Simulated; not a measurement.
All-electron atom: the antimony ion Sb4+ in [Kr] 4d9.5 5s1.5 (fractional occupations, a model configuration).

Calculated with a radial shooting solver on a logarithmic mesh with Libxc functionals: scalar-relativistic Kohn-Sham, Wu-Cohen GGA, spin-polarised, spherical densities, finite nucleus; open shells are filled with parallel spins first (spin-orbit coupling, left out, can overturn this in heavy ions); Fermi nuclear charge, rms radius 4.6802 fm.

Energy parts (eV):
part                       energy
total                 -176237.083
kinetic                184318.065
electron-nucleus      -424077.334
Hartree                 68091.622
exchange-correlation    -4569.437

Orbitals (lengths in bohr, moments of r in powers of bohr):
orbital,occ.,eigenvalue (eV),<r^4>
1s up,1,-30347.58,3.127e-06
1s down,1,-30347.55,3.127e-06
2s up,1,-4658.439,0.0005401
2s down,1,-4658.278,0.0005401
2p up,3,-4188.014,0.0003888
2p down,3,-4187.884,0.0003888
3s up,1,-951.0736,0.02380
3s down,1,-950.9677,0.02379
3p up,3,-797.6769,0.02510
3p down,3,-797.5615,0.02509
3d up,5,-563.2872,0.02250
3d down,5,-563.1326,0.02248
4s up,1,-195.2257,0.7290
4s down,1,-194.6888,0.7278
4p up,3,-148.0198,1.025
4p down,3,-147.4665,1.023
4d up,5,-79.0513,2.360
4d down,4.5,-78.4420,2.339
5s up,1,-51.4586,24.26
5s down,0.5,-50.5455,24.61

The highest occupied level is 5s down at -50.545 eV. Spin moment in Bohr magnetons: 1.

The run behind this took 0.19 s of wall time on one thread (processor not recorded).
